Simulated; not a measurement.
## Ligand exchange: GeH2(CH3)(SH) + C3H8S → GeH2(SH)2 + C4H10

Gas-phase species: GeH2(CH3)(SH), singlet; C3H8S (2-propanethiol) `CC(C)S`, singlet; GeH2(SH)2, singlet; C4H10 (isobutane) `CC(C)C`, singlet. The partners trade CH3 for SH: Ge–CH3 and C–SH bonds give way to Ge–SH and C–CH3.

Shapes, held fixed at every level: PBE0-D4/def2-TZVP. Flexible molecules stand in one conformer, not always the lowest. Programs: an electronic-structure code. The zero-point and thermal change to 298 K, harmonic and unscaled (PBE0-D4/def2-TZVP), is +3.4 kJ/mol.

```json
{"level": "SPW92/def2-TZVPP", "kind": "LDA", "ΔH(298 K) (kJ/mol)": "-59.3", "less CCSD(T)/def2-TZVPP": "-2.0"}
{"level": "r2SCAN0-D4/def2-TZVPP", "kind": "global hybrid", "ΔH(298 K) (kJ/mol)": "-61.6", "less CCSD(T)/def2-TZVPP": "-4.3"}
{"level": "wB97X-V/def2-TZVPP", "kind": "range-separated hybrid", "ΔH(298 K) (kJ/mol)": "-57.7", "less CCSD(T)/def2-TZVPP": "-0.4"}
{"level": "B2PLYP/def2-TZVPP", "kind": "double hybrid", "ΔH(298 K) (kJ/mol)": "-59.4", "less CCSD(T)/def2-TZVPP": "-2.1"}
{"level": "CCSD(T)/def2-SVP", "kind": "coupled cluster or CI", "ΔH(298 K) (kJ/mol)": "-66.0", "less CCSD(T)/def2-TZVPP": "-8.7"}
{"level": "CCSD/def2-SVP", "kind": "coupled cluster or CI", "ΔH(298 K) (kJ/mol)": "-66.6", "less CCSD(T)/def2-TZVPP": "-9.3"}
{"level": "CCSD(T)/def2-TZVPP", "kind": "coupled cluster or CI", "ΔH(298 K) (kJ/mol)": "-57.3", "less CCSD(T)/def2-TZVPP": "0.0"}
```

The highest level, CCSD(T)/def2-TZVPP, gives ΔH(298 K) = -57.3 kJ/mol; the levels span -66.6 to -57.3. The column of differences is taken from that level and isn't an error. No measured value is set beside it here. Relativity is left out for Ge. Outer-core shells of Ge are correlated, in sets that cover them unevenly.

Run times: 28 timed runs behind this (inputs of 7 to 14 atoms) took 0.65 to 93 s of wall time each (median 3.4 s), on 2 to 4 threads of various AMD EPYC, Arm Neoverse and Intel Xeon processors (where recorded), plus one NVIDIA H100 GPU for one of the runs. Among them: CCSD(T)/def2-SVP single point (4 runs), 1.5 to 3.6 s each on 2 to 4 threads; PBE0-D4/def2-TZVP vibrational analysis (4 runs), 44 to 93 s each on 2 to 4 threads. Each time covers all that its run computed. Some hosts and some GPUs were shared, and the program was a development build.
